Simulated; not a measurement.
Neutral roentgenium, configuration [Rn] 5f14 6d10 7d1 (a chosen configuration; the ground configuration is not known).

Method: Dirac Kohn-Sham, BLYP, spin-unpolarised, spherical densities, point nucleus; open shells fill j = l - 1/2 first; computed with a radial shooting solver on a logarithmic mesh with Libxc functionals.

Energy parts (eV):
total: -1261194.29
kinetic: 1824494.18
electron-nucleus: -3516748.09
Hartree: 449970.39
exchange-correlation: -18910.77

Orbitals (lengths in bohr, moments of r in powers of bohr; <r^-3> diverges for s and p1/2; r(max) is where P^2 peaks; r(90%) holds 90 % of the orbital's charge):
orbital  occ.  eigenvalue (eV)    r(max)  <r^-3>  r(90%)  small-component weight
1s1/2       2        -188181.5  0.005326       -  0.0189                2.04e-01
2s1/2       2        -38072.25   0.03499       -  0.0658                5.02e-02
2p1/2       2        -36853.07   0.02306       -  0.0558                5.03e-02
2p3/2       4        -26494.59   0.03495   71540  0.0735                3.81e-02
3s1/2       2        -10161.45    0.1009       -   0.161                1.76e-02
3p1/2       2        -9624.044   0.09211       -   0.154                1.75e-02
3p3/2       4        -7123.623    0.1152   19360   0.186                1.39e-02
3d3/2       4        -6370.956   0.08713    3505   0.165                1.38e-02
3d5/2       6        -5941.681   0.09277    2351   0.173                1.30e-02
4s1/2       2        -2882.850    0.2236       -   0.333                6.82e-03
4p1/2       2        -2631.698    0.2186       -   0.332                6.70e-03
4p3/2       4        -1922.299    0.2609    5648   0.392                5.30e-03
4d3/2       4        -1557.560    0.2469   998.8   0.388                5.07e-03
4d5/2       6        -1442.691    0.2578   645.7   0.404                4.78e-03
4f5/2       6        -963.6570    0.2110   175.1   0.387                4.43e-03
4f7/2       8        -930.0092    0.2156   158.8   0.394                4.31e-03
5s1/2       2        -739.1417    0.4465       -   0.648                2.56e-03
5p1/2       2        -629.9369    0.4521       -   0.666                2.44e-03
5p3/2       4        -428.5418    0.5321    1595   0.786                1.87e-03
5d3/2       4        -276.9226    0.5509   253.6   0.849                1.63e-03
5d5/2       6        -248.4763    0.5735   160.3   0.886                1.52e-03
6s1/2       2        -131.9664    0.8904       -    1.34                7.43e-04
6p1/2       2         -94.0057    0.9402       -    1.45                6.41e-04
5f5/2       6         -70.9245    0.6214   31.40    1.09                1.08e-03
5f7/2       8         -65.1071    0.6341   27.91    1.12                1.04e-03
6p3/2       4         -53.7813     1.140   293.7    1.81                4.21e-04
6d3/2       4         -13.6435     1.394   26.73    2.62                2.24e-04
6d5/2       6         -10.8151     1.487   15.22    2.88                1.89e-04
7d3/2       1          -0.5732     8.847  0.2677    15.8                3.73e-06
7d5/2       0          -0.5427     9.150  0.1817    16.3                3.60e-06

The highest occupied level is 7d3/2 at -0.573 eV. The density falls to 0.001 e/bohr^3 at r = 4.12 bohr.

Time and hardware: the run behind this took 0.26 s (wall time) on one thread (processor not recorded).
